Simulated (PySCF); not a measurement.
PySCF input:

```python
from pyscf import gto, scf, dft

mol = gto.M(
    atom='''
    Ba    0.00000000    0.00000000    0.00000000
    ''',
    basis='def2-tzvpd',
    ecp='def2-tzvp',
    charge=0,
    spin=0,
    verbose=4,
)

mf = dft.RKS(mol, xc='mn15').density_fit(auxbasis='def2-universal-jkfit')
mf.grids.level = 4
mf.conv_tol = 1e-9
mf.max_cycle = 100
mf.max_memory = 1500
mf.kernel()
if not mf.converged:
    mf = mf.newton()
    mf.kernel(mf.make_rdm1())
mf.analyze()
```

Question: What final total energy does it print?

Answer: -25.44282 Eh (MN15/def2-TZVPD).
